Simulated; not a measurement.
The numbers below are computed, except where a source is named.
All-electron atom: neutral bohrium in [Rn] 5f14 6d5 7p2 (not the ground configuration). Level of theory: scalar-relativistic Kohn-Sham, PBE, spin-polarised, spherical densities, point nucleus; open shells are filled with parallel spins first (spin-orbit coupling, left out, can overturn this in heavy ions) (a radial shooting solver on a logarithmic mesh with Libxc functionals).

Unscreened Slater integrals over Kohn-Sham orbitals (hartree). They are taken over the spin-up orbitals.

\begin{tabular}{lr}
integral & value \\ \hline
F0(7p,7p) & 0.21783 \\
F2(7p,7p) & 0.11680 \\
F0(7p,6d) & 0.26639 \\
F2(7p,6d) & 0.094109 \\
G1(7p,6d) & 0.055987 \\
G3(7p,6d) & 0.041165 \\
F0(7p,5f) & 0.28626 \\
F2(7p,5f) & 0.035106 \\
G2(7p,5f) & 0.0081516 \\
G4(7p,5f) & 0.0072808 \\
F0(7p,6p) & 0.27878 \\
F2(7p,6p) & 0.058990 \\
G0(7p,6p) & 0.0092932 \\
G2(7p,6p) & 0.012848 \\
F0(6d,6d) & 0.43547 \\
F2(6d,6d) & 0.22785 \\
F4(6d,6d) & 0.15060 \\
F0(6d,5f) & 0.55267 \\
F2(6d,5f) & 0.15620 \\
F4(6d,5f) & 0.076722 \\
G1(6d,5f) & 0.060742 \\
G3(6d,5f) & 0.050961 \\
G5(6d,5f) & 0.040023 \\
F0(6d,6p) & 0.51416 \\
F2(6d,6p) & 0.24111 \\
G1(6d,6p) & 0.26271 \\
G3(6d,6p) & 0.16441 \\
F0(5f,5f) & 1.0860 \\
F2(5f,5f) & 0.54766 \\
F4(5f,5f) & 0.36219 \\
F6(5f,5f) & 0.26791 \\
F0(5f,6p) & 0.78655 \\
F2(5f,6p) & 0.32255 \\
G2(5f,6p) & 0.17307 \\
G4(5f,6p) & 0.13368 \\
F0(6p,6p) & 0.67373 \\
F2(6p,6p) & 0.36897 \\
\end{tabular}

Derived for the open shells (J is the average intra-shell exchange parameter used in DFT+U). 6d: Racah B = F2/49 - 5 F4/441 = 0.002942 hartree, C = 35 F4/441 = 0.01195 hartree, C/B = 4.06, F4/F2 = 0.661, J = (F2 + F4)/14 = 0.02703 hartree. 7p: J = F2/5 = 0.02336 hartree.

Cost: the calculation behind this took 0.47 s on one thread (processor not recorded).
